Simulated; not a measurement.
Calculated with an electronic-structure code (gas phase, PBE0-D4/def2-TZVP geometries, no zero-point term in ΔE). CCSD(T)/CBS is the MP2 limit (def2-TZVPP, def2-QZVPP) plus CCSD(T) − MP2 in def2-TZVPP, frozen cores. Functionals use def2-TZVPP. Each species was taken in one conformer, which may not be the lowest.

Consider the ligand exchange at the Si–C bond: `O[SiH2]C[SiH](O)F` + `OCF` → `O[SiH2]OCF` + `C[SiH](O)F`.

```json
{"level": "PBE0-D4", "ΔE (kJ/mol)": "-69.7"}
{"level": "ωB97X-V", "ΔE (kJ/mol)": "-78.8"}
{"level": "ωB97M-V", "ΔE (kJ/mol)": "-77.6"}
{"level": "PBE", "ΔE (kJ/mol)": "-71.7"}
{"level": "r2SCAN", "ΔE (kJ/mol)": "-79.0"}
{"level": "HF/def2-TZVPP", "ΔE (kJ/mol)": "-102.8"}
{"level": "MP2/CBS(def2)", "ΔE (kJ/mol)": "-80.1"}
{"level": "CCSD/CBS(def2)", "ΔE (kJ/mol)": "-82.6"}
```

**Question.** What does CCSD(T)/CBS give? (Best estimate.)

**Answer.** Computed: -79.3 kJ/mol. The listed levels differ from it by 9.6, 0.5, 1.7, 7.6, 0.3, -23.5, -0.8, -3.3 kJ/mol.

Largest T1 diagnostic among the species: 0.012.

The D4 term adds +7.7 kJ/mol with B3LYP and +4.3 kJ/mol with PBE0; it sums over pairs of atoms, weighted by their polarisabilities, and B3LYP, whose exchange is more repulsive, gets the larger term. In def2-TZVPP, CCSD(T) changes the Hartree–Fock value by +23.6 kJ/mol (the triples alone add +3.3 kJ/mol) and MP2 changes it by +22.7 kJ/mol.

B3LYP here is the variant with VWN-RPA as its local correlation; programs differ in this.

CCSD(T)/CBS has its own doubt, a few kJ/mol and more with outer-core shells, so smaller differences from it don't rank the levels.

Wall times of runs on species here (6 to 13 atoms): PBE0-D4/def2-TZVPP single point (4 runs), 0.9 to 4.8 s each on 2 to 4 threads, plus one NVIDIA H100 GPU for one of the runs; PBE0-D4/def2-TZVP vibrational analysis (2 runs), 24 s to 1.8 min each on 2 threads. They ran on AMD EPYC 7R13 or Arm Neoverse N1 (where recorded). Some hosts and some GPUs were shared, so the times are rough. The program was a development build.
